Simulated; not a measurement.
Reactions of `NC(Cl)=[CH][GeH3]`.

Calculated with an electronic-structure code (gas phase, PBE0-D4/def2-TZVP geometries, no zero-point term in ΔE). CBS: MP2 limit from def2 TZ/QZ plus the TZ coupled-cluster correction, frozen cores. This one scheme is used for every species, atoms too. Double bonds are as drawn, so ΔE can hold a change between cis and trans. DFT in def2-TZVPP. No spin–orbit coupling; open shells (•) take unrestricted orbitals. Spin–orbit coupling would lower the free atoms: a little for C, Cl; clearly for Ge. For Ge outer-core shells are correlated without core-valence functions, so the limit isn't a true one: a few kJ/mol of doubt a bond, and 10 to 20 or more in all where bonds break to atoms. Scalar relativity is left out up to krypton. Each species was taken in one conformer, which may not be the lowest.

```csv
reaction,CCSD(T)/CBS(def2) (eV)
`N/C(Cl)=[CH]/[GeH3]` + `CC=N` → `C/C=[N]\[GeH3]` + `C=C(N)Cl`,0.05
`N/C(Cl)=[CH]/[GeH3]` → 2 C• + Cl• + Ge• + 6 H• + N•,39.02
`N/C(Cl)=[CH]/[GeH3]` → `C=C(N)Cl` + `[GeH2]`,1.72
`N/C(Cl)=[CH]/[GeH3]` + `O[Si](F)(Cl)Cl` → `F[Si](Cl)(Cl)[O][GeH3]` + `C=C(N)Cl`,-0.50
`N/C(Cl)=[CH]/[GeH3]` + H₂ → `C=C(N)Cl` + GeH₄,-0.23
`N/C(Cl)=[CH]/[GeH3]` + CH₃SH → `C[S][GeH3]` + `C=C(N)Cl`,-0.49
`N/C(Cl)=[CH]/[GeH3]` → `C=[CH][GeH]([NH2])[Cl]`,?
`N/C(Cl)=[CH]/[GeH3]` + HCl → `[Cl][GeH3]` + `C=C(N)Cl`,?
`N/C(Cl)=[CH]/[GeH3]` + `O[SiH](F)S` → `O[SiH](F)[S][GeH3]` + `C=C(N)Cl`,?
`N/C(Cl)=[CH]/[GeH3]` + H₂O → `N/C(Cl)=C\O` + GeH₄,0.69
```

Task: Fill in the missing values. (Estimate.)

Result: Computed: `N/C(Cl)=[CH]/[GeH3]` → `C=[CH][GeH]([NH2])[Cl]`: -1.98 eV; `N/C(Cl)=[CH]/[GeH3]` + HCl → `[Cl][GeH3]` + `C=C(N)Cl`: -0.74 eV; `N/C(Cl)=[CH]/[GeH3]` + `O[SiH](F)S` → `O[SiH](F)[S][GeH3]` + `C=C(N)Cl`: -0.55 eV.

Largest T1 diagnostic: 0.013, for `C/C=[N]\[GeH3]`.

Wall times of runs on species here (2 to 11 atoms): PBE0-D4/def2-TZVPP single point (18 runs), 0.05 to 4.9 s each on 2 to 4 threads, plus one NVIDIA H100 GPU for one of the runs; PBE0-D4/def2-TZVP vibrational analysis (15 runs), 0.15 s to 3.1 min each on 2 to 4 threads, plus one NVIDIA H100 GPU for one of the runs. They ran on various Arm Neoverse and Intel Xeon processors (where recorded). Some hosts and some GPUs were shared, and the program was a development build.
